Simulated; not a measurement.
Computed with an electronic-structure code on PBE0-D4/def2-TZVP structures; ΔE is electronic, products minus reactants. CCSD(T)/CBS is the MP2 limit (def2-TZVPP, def2-QZVPP) plus CCSD(T) − MP2 in def2-TZVPP, frozen cores. Functionals use def2-TZVPP. One conformer a species, not always the lowest.

`CBO[SiH2][SiH3]` + `CC[O][AlH2]` → `[AlH2][O]C[SiH2][SiH3]` + `CBOC`  (redistribution)

CCSD(T)/CBS gives +36.8 kcal/mol.

(1) Another level gave +37.6 kcal/mol. Which?
A. PBE0-D4/def2-TZVPP
B. B2PLYP/def2-TZVPP
C. SCS-MP2/def2-TZVPP
D. HF/def2-TZVPP

Largest T1 diagnostic among the species: 0.014.

Results:

(1) C. SCS-MP2/def2-TZVPP 37.6, PBE0-D4 34.2, B2PLYP 36.1, HF/def2-TZVPP 39.5 kcal/mol.

In def2-TZVPP, CCSD(T) changes the Hartree–Fock value by −3.3 kcal/mol (the triples alone add −0.6 kcal/mol) and MP2 changes it by −1.6 kcal/mol. From PBE to PBE0 (25 % exact exchange), in def2-TZVPP and without D4, ΔE moves by +2.1 kcal/mol.

CCSD(T)/CBS has its own doubt, a few kJ/mol and more with outer-core shells, so smaller differences from it don't rank the levels.

Wall-clock times of runs on species here (11 to 14 atoms): PBE0-D4/def2-TZVPP single point (4 runs), 3.6 to 5.5 s each; CCSD(T)/def2-TZVPP single point (4 runs), 2.3 to 18 min each. They ran on 2 to 4 threads of Arm Neoverse V1 or Arm Neoverse V2 (where recorded). Some hosts were shared, and the program was a development build.
